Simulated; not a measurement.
Task: Charge is removed step by step from the 5p3/2 level of the samarium ion Sm3+, starting from [Kr] 4d10 4f5 5s2 5p(1/2: 2, 3/2: 4). All-electron calculation, Dirac Kohn-Sham, PBEsol, spin-unpolarised, spherical densities, finite nucleus; open shells fill j = l - 1/2 first; Fermi nuclear charge, rms radius 5.0819 fm. Program: a radial shooting solver on a logarithmic mesh with Libxc functionals. At the starting occupation the eigenvalue is -48.783 eV. Estimate the energy to remove one whole electron from this level, the eigenvalue at the end, and how far E(n) bends from a straight line.

Result: Delta-SCF 55.336 eV; final eigenvalue -61.987 eV; the deviation from the straight line is -1.651 eV at 0.5 electron removed, the largest on the grid computed. Slater's transition state (half an electron removed) gives 55.311 eV. Integrating minus the eigenvalue over the occupation (Janak's theorem) gives 55.336 eV. The mean slope of the eigenvalue, de/dn, is 13.2 eV per electron.

Run times: 5 timed runs behind this took 0.15 s of wall time each, on one thread (processor not recorded).
